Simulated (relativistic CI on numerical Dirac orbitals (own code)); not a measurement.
Radial Dirac CI calculation of Dy³⁺: levels, rates and radial parameters.

Command:

```sh
python run_levels.py task.json out
```

Input:

```
atom Dy  Z=66  charge=3  electrons=63
nucleus A=164  rms_radius_fm=5.2218
hamiltonian dirac-coulomb  breit=on  qed=on  c_scale=1
orbitals kli  potential=per-configuration
slater_scale 0.85
correlation p86
mixing on
configurations
  [Xe] 4f9
  [Xe] 4f8 5d
  [Xe] 4f8 6p
  [Kr] 4d10 4f11 5s2 5p4
  [Xe] 4f7 6s2
end
```

Hardware: one thread of AMD EPYC 9R45 96-Core, on a shared host. Rates were computed among at most 500 levels.

Q: How large is the problem, and how long does it take?

A: 5534 determinants at the lowest M give 5534 levels; 61 SCF iterations in all; about 5.7 s of CPU and 0.26 GiB at the peak.
